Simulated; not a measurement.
Relaxation path of H6NSi3 (drawn as [NH][SiH2][SiH]=[SiH2]). Level of theory: B3LYP (VWN5)-D3(BJ)/def2-TZVP, unrestricted.

```xyz
10

Si     0.4286     0.7796     0.1346
Si    -1.2148    -0.6822    -0.2505
N     -2.6402     0.1793    -0.9030
Si     2.1977     0.1322     0.8820
H      0.2273     2.2072    -0.1541
H     -1.5780    -1.3495     1.0083
H     -0.7579    -1.6852    -1.2239
H     -2.3389     0.6245    -1.7985
H      3.2832     1.0908     1.1370
H      2.3929    -1.2968     1.1682
```
Charge 0, spin multiplicity 2.

Energy above the end point at the optimiser's evaluations (trial steps that it rejected included):

(evaluation, kcal/mol): (1, 44.59); (3, 38.29); (4, 38.25); (6, 37.79); (8, 37.67); (9, 37.22); (11, 36.31); (13, 35.33); (14, 34.61); (16, 33.45); (18, 30.44); (20, 15.06); (21, 7.57); (23, 3.79); (25, 1.61); (26, 0.17); (28, 0.02); (30, 0.00); (31, 0.00); (33, 0.00)

Distances along the way (Å):

```tsv
evaluation	Si1–N3
1	3.29
7	3.20
13	3.15
20	2.04
26	1.74
33	1.74
```

Outcome: it rearranges (formed Si1–N3), SMILES [SiH2][Si@H]1N[SiH2]1; minimum (C1). Another start of this set ends 24.6 kcal/mol lower at this level (N1[SiH2][SiH][SiH2]1; Cs). <S²> = 0.76.
